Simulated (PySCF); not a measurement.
C₃H₆OSi, SMILES C1=C[SiH2]CO1. Atoms are numbered in the order given.

```xyz
11

C     -0.7278     1.2439     0.0000
C     -1.3488     0.0473     0.0000
Si    -0.0383    -1.2537     0.0000
C      1.3064     0.1184     0.0000
O      0.6058     1.3712     0.0000
H     -1.2229     2.2213     0.0000
H     -2.4369    -0.0108     0.0000
H      0.0279    -2.1397     1.2044
H      0.0279    -2.1397    -1.2044
H      1.9573     0.0964     0.8882
H      1.9573     0.0964    -0.8882
```

Geometry optimised at PBE0-D3(BJ)/def2-SVP. The structure was generated by enumeration, and PubChem lists no compound with its InChIKey, so it may never have been made. One conformer was computed; it need not be the lowest.

Two levels are set side by side: PBE/pcSseg-1 (PySCF) and B3LYP/pcSseg-1 (PySCF). GIAO shifts against H2O (¹⁷O), TMS (²⁹Si), TMS (¹H), TMS (¹³C) at the same level; non-relativistic, no solvent, atoms listed together averaged. Differences are taken from unrounded values.

| quantity | PBE |
|---|---|
| δ(¹³C) of C1 (ppm) | 170.5 |
| δ(¹³C) of C2 (ppm) | 86.6 |
| δ(²⁹Si) of Si3 (ppm) | -36.9 |
| δ(¹³C) of C4 (ppm) | 60.2 |
| δ(¹⁷O) of O5 (ppm) | 175.4 |
| δ(¹H) of H6 (ppm) | 7.15 |
| δ(¹H) of H7 (ppm) | 4.88 |
| δ(¹H) of H8, H9 (ppm) | 5.18 |
| δ(¹H) of H10, H11 (ppm) | 4.30 |

Q: These are the PBE values. What does B3LYP give? (An estimate is asked for; the answer gives what the named calculation found.)

A: 
```tsv
quantity	B3LYP	PBE minus B3LYP
δ(¹³C) of C1 (ppm)	175.7	-5.1
δ(¹³C) of C2 (ppm)	89.2	-2.6
δ(²⁹Si) of Si3 (ppm)	-36.3	-0.7
δ(¹³C) of C4 (ppm)	59.0	1.2
δ(¹⁷O) of O5 (ppm)	160.0	15.4
δ(¹H) of H6 (ppm)	7.18	-0.03
δ(¹H) of H7 (ppm)	4.86	0.02
δ(¹H) of H8, H9 (ppm)	4.96	0.21
δ(¹H) of H10, H11 (ppm)	4.16	0.14
```

Rough cost on one machine, each run with all the roots and properties that it gave: B3LYP against PBE within a factor of 2.
